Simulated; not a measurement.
System: sum formula BH3S3, net charge 0, singlet state. SMILES: SB(S)S

Conformer: planar Cs, with S3-H6 and S4-H7 turned towards each other and S1-H5 turned towards S3 (not the C3h form, whose three S-B-S angles are equal). The other levels were started from the B3LYP-D3(BJ) structure.

Atoms: S1, B2, S3, S4, H5, H6, H7. Bonds: S1-B2, S1-H5, B2-S3, B2-S4, S3-H6, S4-H7.

Optimised bond lengths (Å) and angles (degrees) at several levels: SVWN5/def2-TZVP with the program; r2SCAN/def2-TZVP with the program; B3LYP-D3(BJ)/def2-TZVP with the program; wB97X-V/def2-TZVP with the program; MP2/def2-TZVP with the program.

```csv
coordinate,SVWN5/def2-TZVP,r2SCAN/def2-TZVP,B3LYP-D3(BJ)/def2-TZVP,wB97X-V/def2-TZVP,MP2/def2-TZVP
S1-B2,1.797,1.811,1.813,1.809,1.808
S1-H5,1.357,1.344,1.344,1.340,1.339
B2-S3,1.791,1.806,1.808,1.805,1.804
B2-S4,1.793,1.808,1.810,1.807,1.806
S3-H6,1.357,1.344,1.343,1.339,1.338
S4-H7,1.355,1.343,1.342,1.339,1.337
B2-S1-H5,96.3,96.8,97.3,97.2,96.5
S1-B2-S3,118.3,118.6,118.8,118.8,118.8
S1-B2-S4,115.0,114.9,115.1,115.4,114.9
S3-B2-S4,126.7,126.5,126.1,125.9,126.3
B2-S3-H6,98.3,98.6,98.8,98.7,98.1
```
